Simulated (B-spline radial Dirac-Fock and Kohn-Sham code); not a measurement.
# Compton profile of At⁺

System: the At⁺ ion, [Xe] 4f14 5d10 6s2 6p4, inside a Watson sphere of charge -1 and radius 2.4 Å (a model of the Madelung potential; inside it an electron's potential energy is raised by 6.0 eV).

The computed values come from a radial finite-basis atomic code: the impulse approximation on Dirac-Fock densities. pz is in atomic units of momentum; subshell profiles are per electron, for a selection of subshells; open shells are spread over both j values by their weights.

```
 pz   J total   J 4d5/2   J 5d5/2   J 6s1/2   J 6p3/2
0.4     9.922    0.0692     0.193     0.497     0.555
0.5     9.419    0.0692     0.193     0.385     0.485
0.6     8.877    0.0692     0.193     0.285     0.400
0.8     7.864    0.0692     0.191     0.142     0.234
  1     7.106    0.0692     0.188    0.0734     0.116
1.2     6.588    0.0691     0.182    0.0518    0.0534
1.4     6.200    0.0691     0.172    0.0488    0.0274
1.6     5.853    0.0691     0.159    0.0483    0.0197
1.8     5.504    0.0690     0.143    0.0446    0.0186
  2     5.145    0.0689     0.125    0.0379    0.0185
2.5     4.283    0.0682    0.0820    0.0189    0.0143
  3     3.605    0.0669    0.0474   0.00797   0.00797
  4     2.834    0.0612    0.0130   0.00432   0.00192
  5     2.406    0.0515   0.00554   0.00367   0.00134
  7     1.684    0.0280   0.00470  0.000909  0.000823
 10    0.9625   0.00714   0.00161  0.000455  0.000148
 15    0.4748   0.00248  0.000318  0.000116  9.84e-05
 20    0.2686   0.00211  0.000285  4.23e-05  2.82e-05
 30    0.1058  0.000608  8.83e-05  2.19e-05  8.07e-06
 40   0.04999  0.000135  1.97e-05  4.14e-06  6.03e-06
 60   0.01617  8.73e-06  1.27e-06  1.30e-06  1.42e-06
100  0.003602    < 1e-6    < 1e-6    < 1e-6    < 1e-6
```

Question: What is the peak value J(0), and which subshell contributes most to it?

Answer: J(0) = 10.84. The 6p3/2 subshell gives the largest part, 16 %.

Mean momentum ⟨p⟩ by subshell (a.u.): 1s1/2 96.3, 2s1/2 34.3, 2p1/2 44.8, 2p3/2 37.7, 3s1/2 17.2, 3p1/2 20.5, 3p3/2 18.3, 3d3/2 22.1, 3d5/2 21.4, 4s1/2 9.05, 4p1/2 10.2, 4p3/2 9.28, 4d3/2 10.4, 4d5/2 10.1, 4f5/2 10.7, 4f7/2 10.6, 5s1/2 4.16, 5p1/2 4.43, 5p3/2 4.01, 5d3/2 3.87, 5d5/2 3.73, 6s1/2 1.49, 6p1/2 1.46, 6p3/2 1.27.
